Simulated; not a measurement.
Th11+, 79 electrons, occupied as [Xe] 4f14 5d10 6s1 (the NIST ground configuration).

All-electron calculation, non-relativistic Kohn-Sham, PBE, spin-polarised, spherical densities, point nucleus; open shells are filled with parallel spins first (spin-orbit coupling, left out, can overturn this in heavy ions); relativity is left out, which matters for an element this heavy. Program: a radial shooting solver on a logarithmic mesh with Libxc functionals.

Energy parts (eV):
total: -662205.71
kinetic: 662077.85
electron-nucleus: -1559062.86
Hartree: 246065.60
exchange-correlation: -11286.30

Orbitals (lengths in bohr, moments of r in powers of bohr; r(90%) holds 90 % of the orbital's charge):
| orbital | occ. | eigenvalue (eV) | <r^2> | <1/r> | <r> | r(90%) |
|---|---|---|---|---|---|---|
| 1s up | 1 | -96111.96 | 0.0003772 | 89.44 | 0.01680 | 0.0299 |
| 1s down | 1 | -96111.90 | 0.0003772 | 89.44 | 0.01680 | 0.0299 |
| 2s up | 1 | -16708.88 | 0.005804 | 21.19 | 0.07040 | 0.108 |
| 2s down | 1 | -16708.84 | 0.005804 | 21.19 | 0.07040 | 0.108 |
| 2p up | 3 | -16156.92 | 0.004264 | 21.23 | 0.05938 | 0.0957 |
| 2p down | 3 | -16156.88 | 0.004264 | 21.23 | 0.05938 | 0.0957 |
| 3s up | 1 | -4286.093 | 0.03511 | 8.322 | 0.1756 | 0.256 |
| 3s down | 1 | -4286.051 | 0.03511 | 8.322 | 0.1756 | 0.256 |
| 3p up | 3 | -4017.673 | 0.03207 | 8.286 | 0.1666 | 0.248 |
| 3p down | 3 | -4017.630 | 0.03207 | 8.286 | 0.1666 | 0.248 |
| 3d up | 5 | -3516.326 | 0.02432 | 8.233 | 0.1445 | 0.223 |
| 3d down | 5 | -3516.287 | 0.02432 | 8.233 | 0.1445 | 0.223 |
| 4s up | 1 | -1175.277 | 0.1592 | 3.750 | 0.3763 | 0.536 |
| 4s down | 1 | -1175.204 | 0.1592 | 3.750 | 0.3763 | 0.536 |
| 4p up | 3 | -1052.568 | 0.1603 | 3.672 | 0.3762 | 0.541 |
| 4p down | 3 | -1052.493 | 0.1603 | 3.672 | 0.3762 | 0.541 |
| 4d up | 5 | -824.2330 | 0.1603 | 3.517 | 0.3736 | 0.551 |
| 4d down | 5 | -824.1558 | 0.1603 | 3.517 | 0.3736 | 0.551 |
| 4f up | 7 | -509.2367 | 0.1542 | 3.270 | 0.3631 | 0.562 |
| 4f down | 7 | -509.1595 | 0.1542 | 3.270 | 0.3630 | 0.562 |
| 5s up | 1 | -367.2878 | 0.6778 | 1.731 | 0.7799 | 1.10 |
| 5s down | 1 | -367.0489 | 0.6768 | 1.732 | 0.7794 | 1.10 |
| 5p up | 3 | -320.3979 | 0.7396 | 1.645 | 0.8133 | 1.15 |
| 5p down | 3 | -320.1216 | 0.7380 | 1.646 | 0.8124 | 1.15 |
| 5d up | 5 | -238.5481 | 0.9124 | 1.459 | 0.8996 | 1.30 |
| 5d down | 5 | -238.1393 | 0.9081 | 1.462 | 0.8976 | 1.29 |
| 6s up | 1 | -160.7150 | 2.567 | 0.8623 | 1.524 | 2.11 |
| 6s down | 0 | -159.2654 | 2.555 | 0.8641 | 1.520 | 2.10 |

The highest occupied level is 6s up at -160.72 eV. The density falls to 0.001 e/bohr^3 at r = 2.55 bohr. Virial ratio -V/T = 2.00019.

Timing: the run behind this took 0.22 s of wall time on one thread (processor not recorded).
